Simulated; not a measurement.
`F[SiH2]O[SiH3]` + `SS` → `F[SiH2]SS` + `O[SiH3]` at 500 K and 1 bar (ligand exchange at the Si–O bond).

Isolated molecules relaxed with PBE0-D4/def2-TZVP; ΔE leaves out vibrations. CBS: MP2 limit from def2 TZ/QZ plus the TZ coupled-cluster correction, frozen cores. This one scheme is used for every species. One conformer a species, not always the lowest.

| species | CCSD(T)/CBS energy (Eh) | H − E (kJ/mol) | S (J/(mol·K)) |
| --- | --- | --- | --- |
| `F[SiH2]O[SiH3]` | -756.28164 | 174.7 | 408.2 |
| `SS` | -796.74576 | 70.8 | 278.5 |
| `F[SiH2]SS` | -1186.31147 | 122.6 | 382.8 |
| `O[SiH3]` | -366.69042 | 127.4 | 292.9 |

H − E and S are ideal-gas, rigid-rotor, harmonic terms from PBE0-D4/def2-TZVP, for one conformer and one mirror image of each species. 1 Eh = 2625.50 kJ/mol, R = 8.31446 J/(mol·K).

Q: By hand: ΔE, ΔH, ΔS and ΔG.

A: ΔE = (-1186.31147) + (-366.69042) − (-756.28164) − (-796.74576) = 0.02551 Eh = 67.0 kJ/mol. Δ(H − E) = 122.6 + 127.4 − 174.7 − 70.8 = 4.5, so ΔH = 71.5 kJ/mol. ΔS = 382.8 + 292.9 − 408.2 − 278.5 = -11.0 J/(mol·K). ΔG = 71.5 − 500 × (-11.0)/1000 = 77.0 kJ/mol.

Q: By hand: the equilibrium constant, and the temperature at which ΔG would vanish if ΔH and ΔS stayed fixed.

A: log₁₀ K = −ΔG/(RT ln 10) = -8.0. ΔH and −TΔS have one sign here, so there is no such temperature.

The number of gas molecules stays the same, so ΔS is small and ΔH decides. A doubt of 5 kJ/mol in ΔE shifts log₁₀ K by 0.5 here. Other conformers and mirror images would add mixing entropy, several J/(mol·K) or more a flexible species. Modes under 60 cm⁻¹, often nearly free rotors, make the harmonic entropy too high. These are equilibria of isolated gas molecules and say nothing of rates. Largest T1 diagnostic: 0.012 (customary marks: 0.02 for closed shells, 0.045 for open ones).

ΔS is within the doubt of such terms, so its sign, and with it that verdict, could turn.

Wall-clock times of runs on species here (4 to 9 atoms): PBE0-D4/def2-TZVP relaxation (4 runs), 4.2 to 56 s each; PBE0-D4/def2-TZVP vibrational analysis (4 runs), 11 s to 2.1 min each. They ran on 2 threads of Arm Neoverse V2 or Intel Xeon Platinum 8488C (where recorded). Some hosts were shared with other jobs. The program was a development build.
